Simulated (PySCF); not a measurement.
## A series of derivatives of [SiH3]O[SiH2][SiH3]

Parent skeleton `[SiH3:1][O:2][SiH2:3][SiH3:4]`; one hydrogen on atom 1 is replaced by X. Hydrogens on one atom are averaged.

- GIAO PBE0/pcSseg-1 shieldings
- geometry from PBE0-D3(BJ)/def2-SVP
- code: PySCF 2.14.0 with density-fitted response routines
- no relativistic terms, in vacuum, one computed conformer, equivalent nuclei averaged

δ = σ(ref) − σ, references computed at the same level: TMS for ²⁹Si (351.99 ppm) and ¹H (31.27 ppm); ¹⁷O (334.56 ppm) against H2O.

Parent (X = H): Si1 -35.8, O2 -6.7, Si3 -20.2, Si4 -110.1, H(Si1) 4.95, H(Si3) 5.46, H(Si4) 3.56 ppm. Effects are Δδ = δ(X) − δ(H), positive for deshielding.

Q: Give Δδ (ppm) for X = allyl, B(OH)2, CONMe2, COCH3.

A: 
```csv
X,SMILES,Si1,O2,Si3,Si4,H(Si1),H(Si3),H(Si4)
allyl,C=CC[SiH2]O[SiH2][SiH3],+14.0,+14.2,-7.0,+7.3,-0.02,+0.00,+0.01
B(OH)2,OB(O)[SiH2]O[SiH2][SiH3],+9.7,-0.4,+3.8,+2.9,+0.02,-0.02,-0.04
CONMe2,CN(C)C(=O)[SiH2]O[SiH2][SiH3],-20.8,+38.6,-2.5,+0.9,-0.24,+0.02,+0.04
COCH3,CC(=O)[SiH2]O[SiH2][SiH3],-12.6,+2.2,+2.4,+6.2,+0.05,+0.07,-0.12
```

Q: Which position responds most, and to which substituents?

A: O2: from -0.4 ppm with B(OH)2 to +38.6 ppm with CONMe2.

Experimental scales use liquid or dissolved standards, which lie at an offset from isolated H2O (liquid H2O: subtract about 36 ppm).

Time and hardware: 5 timed runs behind this (PBE0/pcSseg-1 NMR shielding; inputs of 12 to 22 atoms) took 13 to 51 s of wall time each (median 31 s), on one thread of Arm Neoverse V1 or Arm Neoverse V2 (where recorded). Some hosts were shared, so the times are rough.
